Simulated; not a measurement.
# Relative stability

The two ends of one reaction step of C$_{3}$H$_{12}$GaSi, doublet (PBE0-D4/def2-TZVP).

A:

```
17
angstrom
H -1.5884 2.0116 0.5012
C -0.6439 1.7613 0.9886
Ga 0.4071 0.4189 -0.0370
C 1.8240 -0.6248 0.8907
C 0.3823 0.4743 -2.0261
Si -1.5420 -1.5901 0.1458
H -0.0546 2.6833 1.0519
H -0.8493 1.4362 2.0106
H 2.0830 -1.5412 0.3565
H 2.7291 -0.0086 0.9396
H 1.5489 -0.8798 1.9162
H -0.5932 0.7626 -2.4228
H 1.1053 1.2287 -2.3568
H 0.6781 -0.4770 -2.4731
H -1.7477 -1.8401 1.5933
H -0.9864 -2.7690 -0.5625
H -2.7527 -1.0461 -0.5161
```

B:

```json
{"atom": "H1", "x (Å)": "-0.6078", "y (Å)": "-1.3568", "z (Å)": "-0.1723"}
{"atom": "C2", "x (Å)": "-0.6358", "y (Å)": "1.5845", "z (Å)": "0.9561"}
{"atom": "Ga3", "x (Å)": "0.6887", "y (Å)": "0.5658", "z (Å)": "-0.0606"}
{"atom": "C4", "x (Å)": "2.0850", "y (Å)": "-0.4147", "z (Å)": "0.9315"}
{"atom": "C5", "x (Å)": "0.7024", "y (Å)": "0.7415", "z (Å)": "-2.0264"}
{"atom": "Si6", "x (Å)": "-2.0232", "y (Å)": "-1.3613", "z (Å)": "0.3153"}
{"atom": "H7", "x (Å)": "-1.3862", "y (Å)": "2.2249", "z (Å)": "0.4959"}
{"atom": "H8", "x (Å)": "-0.6785", "y (Å)": "1.5998", "z (Å)": "2.0437"}
{"atom": "H9", "x (Å)": "2.4410", "y (Å)": "-1.2851", "z (Å)": "0.3770"}
{"atom": "H10", "x (Å)": "2.9451", "y (Å)": "0.2416", "z (Å)": "1.0974"}
{"atom": "H11", "x (Å)": "1.7292", "y (Å)": "-0.7432", "z (Å)": "1.9101"}
{"atom": "H12", "x (Å)": "-0.2914", "y (Å)": "0.9670", "z (Å)": "-2.4185"}
{"atom": "H13", "x (Å)": "1.3653", "y (Å)": "1.5625", "z (Å)": "-2.3169"}
{"atom": "H14", "x (Å)": "1.0738", "y (Å)": "-0.1638", "z (Å)": "-2.5108"}
{"atom": "H15", "x (Å)": "-2.0370", "y (Å)": "-1.1404", "z (Å)": "1.7794"}
{"atom": "H16", "x (Å)": "-2.5781", "y (Å)": "-2.7041", "z (Å)": "0.0000"}
{"atom": "H17", "x (Å)": "-2.7926", "y (Å)": "-0.3181", "z (Å)": "-0.4007"}
```

Basis: def2-TZVPP; cores frozen in the correlated methods; orbitals are unrestricted. Filled d shells of the heavier atoms are correlated. The def2 sets are not built for correlating such inner shells, so the correlated values are less sure here. B3LYP uses VWN-RPA correlation.

Problem. Which structure is lower at CCSD(T), and by how much? (Judge from chemistry; the value comes from the calculation.)

Solution. By the calculation: A, by 12.08 kcal/mol (electronic energy, against the other). By their contacts, A is C₃H₁₂GaSi ([CH3][Ga]([CH3])([CH3])[SiH3]) and B is a complex of C₃H₈Ga ([CH2][Ga]([CH3])[CH3]) + SiH₄.

All methods give the same order:

```json
{"method": "SPW92", "E(B) − E(A) (kcal/mol)": "21.20"}
{"method": "PBE-D4", "E(B) − E(A) (kcal/mol)": "17.21"}
{"method": "BLYP-D4", "E(B) − E(A) (kcal/mol)": "13.87"}
{"method": "r2SCAN-D4", "E(B) − E(A) (kcal/mol)": "13.80"}
{"method": "B97M-V", "E(B) − E(A) (kcal/mol)": "11.81"}
{"method": "PBE0-D4", "E(B) − E(A) (kcal/mol)": "15.07"}
{"method": "B3LYP-D4", "E(B) − E(A) (kcal/mol)": "12.66"}
{"method": "r2SCAN0-D4", "E(B) − E(A) (kcal/mol)": "12.68"}
{"method": "BHLYP-D4", "E(B) − E(A) (kcal/mol)": "9.69"}
{"method": "CAM-B3LYP-D4", "E(B) − E(A) (kcal/mol)": "11.80"}
{"method": "wB97X-V", "E(B) − E(A) (kcal/mol)": "12.16"}
{"method": "wB97M-V", "E(B) − E(A) (kcal/mol)": "11.27"}
{"method": "B2PLYP", "E(B) − E(A) (kcal/mol)": "12.34"}
{"method": "PBE-QIDH", "E(B) − E(A) (kcal/mol)": "13.75"}
{"method": "RPA on PBE", "E(B) − E(A) (kcal/mol)": "11.63"}
{"method": "HF", "E(B) − E(A) (kcal/mol)": "2.21"}
{"method": "MP2", "E(B) − E(A) (kcal/mol)": "14.32"}
{"method": "CCSD", "E(B) − E(A) (kcal/mol)": "10.75"}
{"method": "CCSD(T)", "E(B) − E(A) (kcal/mol)": "12.08"}
```

No T1 diagnostic of these runs exceeds 0.013. ⟨S²⟩ of the unrestricted Hartree–Fock references: 0.76 (a pure state has 0.75).

Labels in which every atom is bracketed show which atoms are joined, not bond orders.

For scale, one of the runs: CCSD(T)/def2-TZVPP, 351 basis functions, launched by `dft run in.yaml --threads 4 --pin off --events-out ev --progress --plain --max-ram 66560MiB --backend cuda --devices 0, --max-vram 37GiB`. The run took 59 s on 4 CPU threads of an AMD EPYC 7R13 and a share of one NVIDIA H100 (shared host), with 0.88 GiB of host memory at its peak.
